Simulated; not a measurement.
Reactions of C3H8F2Si, SMILES `CC(C)[SiH](F)F`.

Isolated molecules relaxed with PBE0-D4/def2-TZVP; ΔE leaves out vibrations. CCSD(T)/CBS is the MP2 limit (def2-TZVPP, def2-QZVPP) plus CCSD(T) − MP2 in def2-TZVPP, frozen cores. This one scheme is used for every species. For Se outer-core shells are correlated without core-valence functions, which leaves a few kJ/mol of doubt a bond. Scalar relativity is left out up to krypton. Each species was taken in one conformer, which may not be the lowest.

**Question.** Order these by ΔE at CCSD(T)/CBS, lowest first. (An estimate is asked.)
A. `CC(C)[SiH](F)F` + `C=N` → `CC(C)C=N` + `F[SiH2]F`
B. `CC(C)[SiH](F)F` + NH₃ → `N[SiH](F)F` + `CCC`
C. `CC(C)[SiH](F)F` + `O[Si]F` → `CC(C)O[Si]F` + `F[SiH2]F`
D. `CC(C)[SiH](F)F` + `O[SiH3]` → `F[SiH](F)O[SiH3]` + `CCC`
E. `CC(C)[SiH](F)F` + H₂O → `O[SiH](F)F` + `CCC`
F. `CC(C)[SiH](F)F` + H₂Se → `F[SiH](F)[SeH]` + `CCC`
G. `CC(C)[SiH](F)F` + H₂ → `F[SiH2]F` + `CCC`

**Answer.** D (-142.7 kJ/mol), E (-120.7 kJ/mol), B (-75.3 kJ/mol), F (-61.3 kJ/mol), G (-17.8 kJ/mol), A (+13.6 kJ/mol), C (+65.2 kJ/mol).

Largest T1 diagnostic: 0.015, for `O[Si]F`.

Wall-clock times of runs on species here: PBE0-D4/def2-TZVP vibrational analysis (14 runs), 0.15 s to 2.5 min each. They ran on 2 to 4 threads of various AMD EPYC, Arm Neoverse and Intel Xeon processors (where recorded), plus one NVIDIA H100 GPU for one of the runs. Some shared hosts and GPUs; development build.
